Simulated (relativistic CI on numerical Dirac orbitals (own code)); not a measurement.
## Energy levels of Am XLII

Method of calculation: Dirac-Coulomb-Breit CI, KLI orbitals optimised for each configuration, model QED (radiative potential, 1s self-energy scaled to tabulated hydrogen-like ionisation energies), unscaled Slater integrals (own radial code, finite nucleus).

CI space (outside the closed core [Ar] 3d10 4p6): 4s2 4d10 4f8, 4s2 4d9 4f9, 4s2 4d10 4f7 5s, 4s2 4d8 4f10, 4s2 4d10 4f6 5s2, 4s 4d10 4f9, 4s2 4d10 4f7 6s, 4d10 4f10, 4s2 4d10 4f7 7s, 4s 4d10 4f7 5s2. Levels of other configurations are missing.

The lowest level is 4s2 4d10 4f8 5G_6, with 34 % of that term; Hund's rules for 4s2 4d10 4f8 give 7F with J = 6, of which the calculation keeps J, while another term leads.

```tsv
No.	Configuration	Term	J	E (eV)	%	Next component (%)	Landé g	jj configuration (%)
1	4s2 4d10 4f8	5G	6	0.0000	34	27 7F	1.279	4f7/2^2 (80)
2	4s2 4d10 4f8	5D	4	1.7230	26	24 3F	1.276	4f7/2^2 (86)
3	4s2 4d10 4f8	3P	2	6.3668	26	21 5D	1.312	4f7/2^2 (77)
4	4s2 4d10 4f8	7F	5	10.6624	49	26 5G	1.359	4f5/2^5 4f7/2^3 (81)
5	4s2 4d10 4f8	3P	0	11.4892	34	31 5D		4f7/2^2 (51)
6	4s2 4d10 4f8	7F	3	12.3562	35	25 5D	1.337	4f5/2^5 4f7/2^3 (84)
7	4s2 4d10 4f8	7F	6	12.4420	33	19 3K	1.142	4f5/2^5 4f7/2^3 (71)
8	4s2 4d10 4f8	5D	1	14.9579	37	37 7F	1.338	4f5/2^5 4f7/2^3 (77)
9	4s2 4d10 4f8	5D	4	15.8392	22	22 3H	1.108	4f5/2^5 4f7/2^3 (79)
10	4s2 4d10 4f8	3M	10	17.0160	39	37 5L	1.103	4f5/2^5 4f7/2^3 (94)
11	4s2 4d10 4f8	3I	7	17.3800	26	22 3K	1.106	4f5/2^5 4f7/2^3 (96)
12	4s2 4d10 4f8	5H	5	19.2390	17	17 3G	1.112	4f5/2^5 4f7/2^3 (90)
13	4s2 4d10 4f8	3K	8	19.2731	33	20 5I	1.100	4f5/2^5 4f7/2^3 (92)
14	4s2 4d10 4f8	5K	9	20.2917	26	25 3L	1.107	4f5/2^5 4f7/2^3 (89)
15	4s2 4d10 4f8	3F	3	20.4000	19	19 3G	0.968	4f5/2^5 4f7/2^3 (87)
16	4s2 4d10 4f8	3H	6	21.0439	27	17 3I	1.077	4f5/2^5 4f7/2^3 (91)
17	4s2 4d10 4f8	3H	5	21.0869	23	22 3G	1.131	4f5/2^5 4f7/2^3 (95)
18	4s2 4d10 4f8	3F	2	21.7966	38	29 5G	0.769	4f5/2^5 4f7/2^3 (76)
19	4s2 4d10 4f8	3I	7	22.7249	29	21 3K	1.085	4f5/2^5 4f7/2^3 (92)
20	4s2 4d10 4f8	7F	4	23.2839	39	21 5G	1.313	4f5/2^4 4f7/2^4 (61)
21	4s2 4d10 4f8	7F	2	23.6775	26	15 5P	1.359	4f5/2^5 4f7/2^3 (41)
22	4s2 4d10 4f8	5D	3	24.8136	31	16 5P	1.332	4f5/2^5 4f7/2^3 (84)
23	4s2 4d10 4f8	5F	4	25.3263	23	21 5D	1.295	4f5/2^5 4f7/2^3 (48)
24	4s2 4d10 4f8	3H	6	25.3590	19	19 5H	1.109	4f5/2^5 4f7/2^3 (68)
25	4s2 4d10 4f8	3D	2	25.5604	16	14 5P	1.351	4f5/2^5 4f7/2^3 (71)
26	4s2 4d10 4f8	3H	4	25.9043	34	19 1G	0.921	4f5/2^5 4f7/2^3 (86)
27	4s2 4d10 4f8	3K	8	26.5161	34	23 5K	1.095	4f5/2^5 4f7/2^3 (84)
28	4s2 4d10 4f8	3H	5	26.7737	25	16 3I	1.116	4f5/2^5 4f7/2^3 (51)
29	4s2 4d10 4f8	7F	0	27.3117	47	25 3P		4f5/2^4 4f7/2^4 (69)
30	4s2 4d10 4f8	3H	6	27.5904	23	17 5G	1.132	4f5/2^4 4f7/2^4 (67)
31	4s2 4d10 4f8	3P	2	27.7420	43	18 5F	1.241	4f5/2^4 4f7/2^4 (51)
32	4s2 4d10 4f8	5F	1	28.3503	32	28 3D	0.753	4f5/2^5 4f7/2^3 (72)
33	4s2 4d10 4f8	3G	5	29.0883	27	15 7F	1.137	4f5/2^5 4f7/2^3 (49)
34	4s2 4d10 4f8	5H	7	29.7327	36	28 5L	1.097	4f5/2^4 4f7/2^4 (79)
35	4s2 4d10 4f8	3P	0	30.2097	41	31 5D		4f5/2^5 4f7/2^3 (43)
36	4s2 4d10 4f8	3I	7	30.5228	27	22 5H	1.126	4f5/2^5 4f7/2^3 (68)
37	4s2 4d10 4f8	5L	10	31.1425	39	28 3O	1.048	4f5/2^4 4f7/2^4 (92)
38	4s2 4d10 4f8	5H	6	31.2755	31	21 3I	1.084	4f5/2^4 4f7/2^4 (60)
39	4s2 4d10 4f8	5L	9	31.2850	50	20 3M	1.096	4f5/2^4 4f7/2^4 (87)
40	4s2 4d10 4f8	5L	8	31.2970	45	23 5I	1.104	4f5/2^4 4f7/2^4 (92)
41	4s2 4d10 4f8	3F	3	31.3304	31	17 5G	1.084	4f5/2^5 4f7/2^3 (71)
42	4s2 4d10 4f8	3F	3	31.8285	19	17 1F	1.120	4f5/2^4 4f7/2^4 (62)
43	4s2 4d10 4f8	5I	4	31.9759	24	22 5G	0.997	4f5/2^4 4f7/2^4 (87)
44	4s2 4d10 4f8	3G	4	32.9548	18	17 5G	1.063	4f5/2^4 4f7/2^4 (62)
45	4s2 4d10 4f8	3D	1	33.0908	70	9 5D	0.689	4f5/2^5 4f7/2^3 (79)
```

Energies count from the lowest computed level. Filled j subshells are mostly left out of the jj labels.

The mean weight of the leading LS term, summed over parents, in these 45 levels is 32 %, and that of the leading jj configuration (from the same eigenvectors) 75 %, so the LS labels are nominal.

At this charge energies of transitions that change n are usually good to better than 1 %, and those within a shell (Δn = 0) to a few per cent.

LS names give the leading component of a level, which can be under half, so a name can repeat, a term be missing and a line seem to break the LS rules.

The calculation behind this took 29 s (wall time) on one thread (processor not recorded).
